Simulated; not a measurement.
U26+, configuration [Kr] 4d10 4f14 5s2 5p3.5 5d0.5 (fractional occupations, a model configuration). All-electron calculation, scalar-relativistic Kohn-Sham, XLYP, spin-polarised, spherical densities, point nucleus; open shells are filled with parallel spins first (spin-orbit coupling, left out, can overturn this in heavy ions). Program: a radial shooting solver on a logarithmic mesh with Libxc functionals.

Unscreened Slater integrals over Kohn-Sham orbitals (cm^-1). They are taken over the spin-up orbitals.

integral,value
"F0(5d,5d)",265880
"F2(5d,5d)",141370
"F4(5d,5d)",98039
"F0(5d,5p)",276190
"F2(5d,5p)",146560
"G1(5d,5p)",184510
"G3(5d,5p)",117920
"F0(5d,5s)",285780
"G2(5d,5s)",135040
"F0(5d,4f)",330350
"F2(5d,4f)",101510
"F4(5d,4f)",51966
"G1(5d,4f)",29836
"G3(5d,4f)",32044
"G5(5d,4f)",27098
"F0(5p,5p)",288430
"F2(5p,5p)",155840
"F0(5p,5s)",300000
"G1(5p,5s)",200410
"F0(5p,4f)",351590
"F2(5p,4f)",116370
"G2(5p,4f)",36168
"G4(5p,4f)",33774
"F0(5s,5s)",313930
"F0(5s,4f)",376030
"G3(5s,4f)",44505
"F0(4f,4f)",576410
"F2(4f,4f)",299230
"F4(4f,4f)",193690
"F6(4f,4f)",141190

Derived for the open shells (J is the average intra-shell exchange parameter used in DFT+U). 5p: J = F2/5 = 31170 cm^-1. 5d: Racah B = F2/49 - 5 F4/441 = 1773 cm^-1, C = 35 F4/441 = 7781 cm^-1, C/B = 4.39, F4/F2 = 0.694, J = (F2 + F4)/14 = 17100 cm^-1.

Time and hardware: the calculation behind this took 0.24 s on one thread (processor not recorded).
